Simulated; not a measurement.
A set of 12 reactions (substitution), with CCSD(T)/CBS values in kJ/mol:

```json
{"reaction": "`C[SiH2]B(O)Cl` + `FC(F)(F)S` → `CSC(F)(F)F` + `OB([SiH3])Cl`", "ΔE": "31.9"}
{"reaction": "`CC(O)F` + `BN` → `BNC(C)O` + H–F", "ΔE": "-5.0"}
{"reaction": "`CC(C)CF` + `N[SiH3]` → `FCN[SiH3]` + `CCC`", "ΔE": "13.8"}
{"reaction": "`[CH3][Zn][NH2]` + `NB(F)S` → `CNB(F)S` + `[NH2][ZnH]`", "ΔE": "63.7"}
{"reaction": "`CCSSC` + `CO[SiH](O)Br` → `CO[SiH](Br)OC` + `CSSC`", "ΔE": "65.6"}
{"reaction": "`CS[Si]O[SiH3]` + `C[O][Ge][SH]` → `C[O][Ge][S]C` + `[SiH3]O[Si]S`", "ΔE": "0.3"}
{"reaction": "`C[S][Al]([CH3])[Cl]` + `[O]=[V]([OH])([OH])[OH]` → `C[O][V](=[O])([OH])[OH]` + `C[S][AlH][Cl]`", "ΔE": "101.2"}
{"reaction": "`Cc1ccccc1` + `Sc1ccccc1` → `c1ccc(Sc2ccccc2)cc1` + CH₄", "ΔE": "-9.2"}
{"reaction": "`[F][AlH][CH2][SiH2]S` + CH₃OH → `CO[CH2][AlH][F]` + `[SiH3]S`", "ΔE": "159.5"}
{"reaction": "`CC(=S)C(C)F` + `O[SiH2]O` → `CC(=S)O[SiH2]O` + `CCF`", "ΔE": "25.8"}
{"reaction": "`SCOBCl` + `FCS` → `FCSCS` + `OBCl`", "ΔE": "-52.0"}
{"reaction": "`C[S][Ti]([F])([F])[Cl]` + `N#CO` → `COC#N` + `[F][Ti]([F])([SH])[Cl]`", "ΔE": "35.5"}
```

Gas-phase electronic energies from the program, PBE0-D4/def2-TZVP geometries. CCSD(T)/CBS adds triple-zeta CCSD(T) − MP2 to the extrapolated MP2 energy (def2 sets, frozen cores). This one scheme is used for every species. Functionals use def2-TZVPP. B3LYP here is the variant with VWN-RPA as its local correlation; programs differ in this. For Br, Ge, Ti, V outer-core shells are correlated without core-valence functions, which leaves a few kJ/mol of doubt a bond. Scalar relativity is left out up to krypton. One conformer a species, not always the lowest. Close contacts that the SMILES don't draw, and that count in the energies: S···Al 2.56 Å in `[F][AlH][CH2][SiH2]S`.

(1) Give the mean, mean absolute and largest difference (level minus CCSD(T)/CBS, kJ/mol) for: PBE-D4, r2SCAN-D4, PBE0-D4, ωB97X-V, B2PLYP, PBE, r2SCAN, B3LYP, MP2/def2-TZVPP, SCS-MP2/def2-TZVPP, CCSD(T)/def2-TZVPP, MP2/def2-QZVPP, HF/CBS(def2), MP2/CBS(def2). (Estimate.)

The largest T1 diagnostic in the set is 0.032, for `[O]=[V]([OH])([OH])[OH]` (customary mark 0.02).

CCSD(T)/CBS is a level of theory with its own doubt, and the functionals carry their triple-zeta basis error, so these figures describe this set and don't rank the functionals.

Answers

(1) The calculation gave: 
| level | mean | mean absolute | largest |
| --- | --- | --- | --- |
| PBE-D4 | -2.5 | 4.9 | -14.6 |
| r2SCAN-D4 | -0.5 | 4.4 | 16.7 |
| PBE0-D4 | -1.1 | 3.5 | -11.8 |
| ωB97X-V | -2.3 | 6.7 | 15.1 |
| B2PLYP | -2.5 | 6.7 | 14.6 |
| PBE | -2.1 | 6.6 | 17.2 |
| r2SCAN | -0.3 | 4.5 | 18.6 |
| B3LYP | -3.6 | 11.4 | -24.2 |
| MP2/def2-TZVPP | -0.1 | 3.2 | -10.2 |
| SCS-MP2/def2-TZVPP | -2.3 | 3.5 | -8.2 |
| CCSD(T)/def2-TZVPP | -1.0 | 3.1 | 6.3 |
| MP2/def2-QZVPP | 0.5 | 4.4 | -10.6 |
| HF/CBS(def2) | -5.2 | 16.9 | -28.9 |
| MP2/CBS(def2) | 0.9 | 5.6 | -11.1 |

Wall-clock times of runs on species here (2 to 23 atoms): PBE-D4/def2-TZVPP single point (48 runs), 0.2 to 12 s each on 2 to 4 threads, plus one NVIDIA H100 GPU for 8 of the runs; wB97X-V/def2-TZVPP single point (48 runs), 0.4 to 23 s each on 2 to 4 threads, plus one NVIDIA H100 GPU for 8 of the runs; CCSD(T)/def2-QZVPP single point (11 runs), 0.75 s to 4.8 min each on 2 to 4 threads, plus one NVIDIA H100 GPU for 5 of the runs; PBE0-D4/def2-TZVP vibrational analysis (36 runs), 1.2 s to 9.3 min each on 2 to 4 threads, plus one NVIDIA H100 GPU for 4 of the runs. They ran on various AMD EPYC, Arm Neoverse and Intel Xeon processors (where recorded). Some hosts and some GPUs were shared, so the times are rough. The program was a development build.
